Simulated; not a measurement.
Starting geometry of a relaxation: Cl3Cu3, start arrangement: pentagonal pyramid, atoms in the order Cu-Cl-Cu-Cl-Cu-Cl.

```xyz
6

Cu     1.9800     0.0000    -0.2056
Cl     0.6119     1.8831    -0.2056
Cu    -1.6019     1.1638    -0.2056
Cl    -1.6019    -1.1638    -0.2056
Cu     0.6119    -1.8831    -0.2056
Cl     0.0000     0.0000     1.0280
```
Charge 0, spin multiplicity 1.

The numbers are results of PBE0-D3(BJ)/def2-TZVP, restricted, not measurements.

After 14 energy evaluations the energy has fallen by 203.8 kcal/mol and the atoms rearrange to a network that is planar, 9 bonds (3 Cl with 2 neighbours, 3 Cu with 4 neighbours). Against the start: No longer counted as bonds: Cl2–Cl6 (2.33 → 4.32 Å), Cu3–Cl6 (2.33 → 4.01 Å), Cl4–Cl6 (2.33 → 4.32 Å). Newly counted as bonds: Cu1–Cu3 (3.77 → 2.62 Å), Cu3–Cu5 (3.77 → 2.62 Å). The end point (D3h): minimum.

Final geometry:
Bond lengths (Å): Cu1–Cl2 2.178, Cu1–Cu3 2.620, Cu1–Cu5 2.621, Cu1–Cl6 2.178, Cl2–Cu3 2.178, Cu3–Cl4 2.178, Cu3–Cu5 2.620, Cl4–Cu5 2.178, Cu5–Cl6 2.178; angles (°): Cl2–Cu1–Cu3 53.0, Cl2–Cu1–Cu5 113.0, Cl2–Cu1–Cl6 166.0, Cu3–Cu1–Cu5 60.0, Cu3–Cu1–Cl6 113.0, Cu5–Cu1–Cl6 53.0, Cu1–Cl2–Cu3 74.0, Cu1–Cu3–Cl2 53.0, Cu1–Cu3–Cl4 113.0, Cu1–Cu3–Cu5 60.0, Cl2–Cu3–Cl4 166.0, Cl2–Cu3–Cu5 113.0, Cl4–Cu3–Cu5 53.0, Cu3–Cl4–Cu5 74.0, Cu1–Cu5–Cu3 60.0, Cu1–Cu5–Cl4 113.0, Cu1–Cu5–Cl6 53.0, Cu3–Cu5–Cl4 53.0, Cu3–Cu5–Cl6 113.0, Cl4–Cu5–Cl6 166.0, Cu1–Cl6–Cu5 74.0.

Bonds are judged by distance (1.2 times the sum of covalent radii, 1.32 for bridging hydrogen, 1.5 where pieces are held stiffly; atoms across a flat four-ring of two O, N, S or halogen bridges, and doubly bridged s-block atoms, are not joined).
